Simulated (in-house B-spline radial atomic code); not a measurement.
**RPA and G0W0 on r2SCAN0: Am+**

Configuration [Rn] 5f7 7s1, highest spin, mean-field start r2SCAN0. Computed with an all-electron radial atomic-structure program (B-spline basis): all electrons, scalar-relativistic (spin-free one-electron X2C), finite nucleus, each spin shell either full or empty, empty states to l = 9 with an (l + 1/2)⁻⁴ tail; G0W0 by contour deformation at full frequency.

Without the two-electron picture change, the correlation of inner shells comes somewhat too large for so heavy an element.

RPA overbinds a lone outer s electron by self-correlation, and G0W0 tends to as well.

Command:
```bash
python run_gw.py task.json out
```
Settings (radii: box in bohr, nucleus in fm):
```
Z                        95
electrons                94
configuration            [Rn] 5f7 7s1
hamiltonian              x2c
method                   r2scan0
lmax                     9
rms_radius               5.9048
spin_polarised           True
box_radius               23.78
intervals                69
ion_configuration        [Rn] 5f7
```

Time taken, with all properties: 20 s on 1 thread of Arm Neoverse V2 (shared host).

Energies (hartree):

| term | value |
| --- | --- |
| mean-field total | -30399.31616 |
| Hartree-Fock functional on these orbitals | -30391.60240 |
| direct second order | -9.8085 |
| second-order exchange | 2.4388 |
| SOSEX correction | 2.2761 |

(1) What is the RPA correlation energy, and what remains with SOSEX?

Quasi-particle levels (eV):

```
  level  occupied  mean field  Σx - vxc     Σc  QP weight    G0W0
  7s up       yes     -10.002     -0.99      ?          ?       ?
7s down        no      -6.433      2.04  -1.40      0.923  -5.795
```

G0W0 = mean field + (Σx - vxc) + Σc, with Σc (partial-wave tail included) taken at the quasi-particle energy. Only the outer levels were computed. Levels of low weight are left out.

(2) Where does G0W0 put 7s up?

(3) What does it cost to remove one electron (to [Rn] 5f7) by differences of total energies, each species on its own start (correlation terms add to the Hartree-Fock functional)?

Answers

(1) RPA gives -8.5664 hartree (-2.48 eV per electron); RPA + SOSEX gives -6.2903, and the second-order doubles -7.3697 hartree (no singles). RPA lacks exchange-type terms and so overcorrelates at short range.

(2) At -12.243 eV, with Σc = -1.25 eV and a quasi-particle weight of 0.938. The tabulated removal energy is 11.7 ± 0.4 eV (NIST, semi-empirical); the calculation leaves out spin-orbit coupling, Breit and QED terms, and what these don't explain is the method's own error.

(3) r2SCAN0 11.768 eV, Hartree-Fock functional 10.812 eV, + RPA 12.172 eV, + RPA + SOSEX 11.658 eV, + second order 12.710 eV. Tabulated: 11.7 ± 0.4 eV (NIST, semi-empirical); the calculation leaves out spin-orbit coupling, Breit and QED terms, and what these don't explain is the method's own error.
